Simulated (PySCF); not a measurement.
C6H14OSi.
Numbering: `[CH3:1][C:2](=[O:3])[SiH2:4][C:5]([CH3:6])([CH3:7])[CH3:8]` (hydrogens: H9, H10, H11 on C1; H12, H13 on Si4; H14, H15, H16 on C6; H17, H18, H19 on C7; H20, H21, H22 on C8)

Structure used (PBE0-D3(BJ)/def2-SVP), in Å, numbered top down from 1:
```xyz
22
C6H14OSi angstrom
C      3.375    0.732    0.088
C      1.953    0.596   -0.392
O      1.606    1.028   -1.472
Si     0.664   -0.306    0.757
C     -1.078   -0.245    0.010
C     -2.044   -0.964    0.957
C     -1.060   -0.941   -1.356
C     -1.493    1.221   -0.153
H      3.398    1.278    1.045
H      3.802   -0.266    0.283
H      3.980    1.260   -0.663
H      1.140   -1.717    0.935
H      0.708    0.358    2.102
H     -3.067   -0.941    0.542
H     -1.770   -2.022    1.099
H     -2.080   -0.487    1.950
H     -2.068   -0.914   -1.807
H     -0.766   -1.999   -1.271
H     -0.366   -0.442   -2.047
H     -2.511    1.282   -0.577
H     -0.813    1.756   -0.834
H     -1.507    1.754    0.812
```

Computed with PySCF at PBE0/pcSseg-1, non-relativistic, on one gas-phase PBE0-D3(BJ)/def2-SVP geometry that isn't relaxed in the solvent. The solvent is an IEF-PCM continuum (van der Waals radii × 1.2). Specific hydrogen bonds and non-electrostatic terms are outside this model.

```json
{"run": "gas", "E − E(gas) (kJ/mol)": "0.00", "HOMO (eV)": "-6.76", "HOMO–LUMO gap (eV)": "5.70", "dipole (D)": "1.83"}
{"run": "P", "E − E(gas) (kJ/mol)": "-10.88", "HOMO (eV)": "-6.76", "HOMO–LUMO gap (eV)": "5.74", "dipole (D)": "2.38"}
{"run": "Q", "E − E(gas) (kJ/mol)": "-6.80", "HOMO (eV)": "-6.75", "HOMO–LUMO gap (eV)": "5.72", "dipole (D)": "2.15"}
```

Question: The runs were made in benzene and chloroform. Which run belongs to which solvent?

Answer: P = chloroform, Q = benzene. The dielectric constants are 2.271 (benzene), 4.711 (chloroform), and the energy falls further as ε rises. In this model the ground state sees the solvent through ε alone.

Question: How constant is the ratio of the lowering to (ε − 1)/(2ε + 1)?

Answer: 
| solvent | (ε − 1)/(2ε + 1) | E − E(gas) (kJ/mol) | ratio (kJ/mol) | polarisation term (kJ/mol) |
| --- | --- | --- | --- | --- |
| benzene | 0.229 | -6.80 | -29.6 | -7.31 |
| chloroform | 0.356 | -10.88 | -30.5 | -12.28 |

The ratio changes by +3.1 % in size from benzene to chloroform. The polarisation term is half the interaction of the solute with the induced surface charges.

Cost: 3 timed runs behind this (PBE0/pcSseg-1 NMR shielding; inputs of 22 atoms) took 76 to 82 s of wall time each, on one thread of Arm Neoverse N1. The hosts were shared with other jobs, which can slow a run.
